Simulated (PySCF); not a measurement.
[PySCF 2.14.0 with density-fitted response routines: GFN2-xTB structure; shieldings: GIAO PBE0/pcSseg-1; no solvent; one computed conformer; one averaged value for each set of equivalent atoms; no relativistic terms]

References, each an isolated molecule treated in the same way: ¹H (σref 31.72) and ¹³C (σref 186.93) against TMS. Shifts are as computed. Against solution values, carbons near 30 ppm lie about +3 ppm off and those near 130 ppm about +5 ppm; carbons on Cl a further +6 ppm. Of 1211 compounds with measured shifts, 218 miss one by over three times the rms of a fit or turn the order of signals round; such compounds aren't used in these exercises. Carbons bonded to Cl come out too deshielded. OH and NH positions are gas-phase values without hydrogen bonding to other molecules.

Task: Order these molecules by the shift of their most deshielded carbon-bound hydrogen, lowest δ first.
A. C#C[SiH2]C[SiH3]
B. C=CC(=N)C=C
C. C=Nc1ccc(Cl)nc1

Result: A (1.95 ppm, hydrogen on a terminal alkyne carbon), B (7.38 ppm, hydrogen on a terminal =CH2 carbon), C (7.86 ppm, hydrogen on an aromatic CH next to a ring nitrogen).

Task: Order these molecules by the shift of their most shielded carbon, lowest δ first.
A. CCc1cccc(C[SiH3])c1
B. C#C[SiH2]C[SiH3]
C. C=Nc1ccc(Cl)nc1

Result: B (-11.1 ppm, sp3 CH2 bonded to 2 Si), A (21.6 ppm, sp3 CH2 bonded to Si, on an aromatic ring), C (129.5 ppm, aromatic CH).

Task: How many ¹³C and ¹H signals does each give (equivalence by symmetry and fast rotation, but not about amide C–N or C=N bonds)? `C=CC(=N)C=C`, `C=Nc1ccc(Cl)nc1`, `CCc1cccc(C[SiH3])c1`, `C#C[SiH2]C[SiH3]`

Result: C=CC(=N)C=C: 5 C, 7 H; C=Nc1ccc(Cl)nc1: 6 C, 5 H; CCc1cccc(C[SiH3])c1: 9 C, 8 H; C#C[SiH2]C[SiH3]: 3 C, 4 H.

Timing: 4 timed runs behind this (PBE0/pcSseg-1 NMR shielding; inputs of 13 to 24 atoms) needed 13 s to 2.1 min of wall time each, on one thread of Arm Neoverse V1 or Intel Xeon Platinum 8488C (where recorded). Some hosts were shared with other jobs.
